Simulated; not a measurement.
The nuclear charge of the astatine ion At+ is varied continuously with 84 electrons held in [Hg] 6p4. All-electron calculation, scalar-relativistic Kohn-Sham, PBE, spin-polarised, spherical densities, finite nucleus; open shells are filled with parallel spins first (spin-orbit coupling, left out, can overturn this in heavy ions); Fermi nuclear charge, rms radius 5.5391 fm. Program: a radial shooting solver on a logarithmic mesh with Libxc functionals. By the Hellmann-Feynman theorem dE/dZ = E(electron-nucleus)/Z, the electronic potential at the nucleus (averaged over a nucleus of fixed radius). The scalar-relativistic energy here is not variational (the density holds large components alone), so the two differ by a part that grows with Z.

Z,E (hartree),E(electron-nucleus)/Z (hartree),HOMO,e(HOMO) (eV),<r> HOMO (bohr)
84.6,-22588.4013,-668.322,6p,-9.957,2.612
84.8,-22723.7302,-670.842,6p,-11.786,2.548
85,-22859.5768,-673.366,6p,-13.683,2.489
85.2,-22995.9420,-675.894,6p,-15.645,2.434
85.4,-23132.8268,-678.426,6p,-17.669,2.384
85.6,-23270.2320,-680.962,6p,-19.754,2.337
85.8,-23408.1588,-683.503,6p,-21.898,2.293
86,-23546.6080,-686.048,6p,-24.097,2.252

The central difference of E at Z = 85 is -680.530 hartree, to compare with the third column; the second derivative is -13 hartree.

Cost: 8 timed runs behind this took 0.42 to 0.43 s of wall time each (median 0.42 s), on one thread (processor not recorded).
